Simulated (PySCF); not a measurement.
Molecule: `CO[SiH2]OC`, C2H8O2Si.

Cartesian coordinates in Å; atom numbers follow the order of the lines, from 1:
```xyz
13

C     2.266    0.452    0.099
O     0.883    0.425   -0.073
Si    0.003   -0.527   -1.053
O    -1.533   -0.060   -0.921
C    -2.329    0.097    0.216
H     2.765    0.731   -0.831
H     2.497    1.191    0.868
H     2.641   -0.525    0.414
H     0.232   -0.281   -2.468
H     0.216   -1.926   -0.661
H    -3.262    0.572   -0.093
H    -1.832    0.725    0.958
H    -2.552   -0.874    0.665
```

Frames of a GFN2-xTB Langevin trajectory at 300 K; GIAO PBE0/pcSseg-1 shieldings in PySCF, gas phase, non-relativistic; equivalent atoms averaged within each frame.

Chemical shifts δ = σref − σ; 13C (σref 186.93), 29Si (σref 349.16), 1H (σref 31.72) vs TMS; H2O for 17O (σref 336.08), all at this level. The references are static minima.

Problem. How do the shifts (ppm) fluctuate along the trajectory?

Solution. 
```
         time (fs)  C1/C5  O2/O4    Si3  H9/H10  H6/H7/H8/H11/H12/H13
optimised geometry   51.6   17.6  -34.4    4.73                  3.85
               250   50.0   11.5  -36.0    4.84                  3.72
               425   54.3   24.1  -41.0    4.68                  4.18
               625   50.4    9.7  -16.7    4.68                  3.99
               800   49.8   14.3  -51.1    5.28                  4.24
              1000   51.5    6.2  -37.0    5.14                  3.74
    mean of frames   51.2   13.2  -36.4    4.92                  3.98
standard deviation    1.8    6.8   12.5    0.27                  0.24
```

5 frames give an uncertainty of the mean of about the standard deviation over 2.2 at best, since frames this close in time may not be independent; classical motion lacks zero-point vibration, and the reference would need the same averaging.

Cost: 6 timed runs behind this (PBE0/pcSseg-1 NMR shielding; inputs of 13 atoms) took 10 to 22 s of wall time each (median 15 s), on one thread of Intel Xeon at 2.7 GHz (where recorded). Some hosts were shared with other jobs.
